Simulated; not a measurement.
`CO[SiH](O)[SiH3]` + `BO` → `BO[SiH](O)[SiH3]` + CH₃OH  (ligand exchange at the Si–O bond)

Computed with an electronic-structure code on PBE0-D4/def2-TZVP structures; ΔE is electronic, products minus reactants. CCSD(T)/CBS adds triple-zeta CCSD(T) − MP2 to the extrapolated MP2 energy (def2 sets, frozen cores). This one scheme is used for every species. Functionals use def2-TZVPP. B3LYP here is the variant with VWN-RPA as its local correlation; programs differ in this. One conformer a species, not always the lowest.

Task: Is it downhill or uphill in electronic energy at CCSD(T)/CBS, and by how much? (Estimate.)

Result: Computed: Uphill: ΔE = +1.9 kcal/mol.

Task: What do these levels give: PBE0-D4, B3LYP-D4, ωB97M-V, PBE0, B3LYP, MP2/def2-TZVPP, SCS-MP2/def2-TZVPP, CCSD/def2-TZVPP, CCSD(T)/def2-TZVPP, SCS-MP2/def2-QZVPP, HF/CBS(def2), MP2/CBS(def2)? (Estimate.)

Result: Computed: PBE0-D4 2.3, B3LYP-D4 2.4, ωB97M-V 2.3, PBE0 2.4, B3LYP 2.6, MP2/def2-TZVPP 2.5, SCS-MP2/def2-TZVPP 2.3, CCSD/def2-TZVPP 2.0, CCSD(T)/def2-TZVPP 2.3, SCS-MP2/def2-QZVPP 2.0, HF/CBS(def2) 0.9, MP2/CBS(def2) 2.1 kcal/mol.

Largest T1 diagnostic among the species: 0.014.

From PBE to PBE0 (25 % exact exchange), in def2-TZVPP and without D4, ΔE moves by −0.7 kcal/mol. In def2-TZVPP, CCSD(T) changes the Hartree–Fock value by +1.2 kcal/mol (the triples alone add +0.3 kcal/mol) and MP2 changes it by +1.4 kcal/mol.

Wall times of runs on species here (5 to 13 atoms): PBE0-D4/def2-TZVPP single point (4 runs), 0.65 to 4.8 s each; CCSD(T)/def2-TZVPP single point (4 runs), 2.5 s to 5.9 min each. They ran on 2 to 4 threads of Arm Neoverse V2 (where recorded). Some hosts were shared, so the times are rough. The program was a development build.
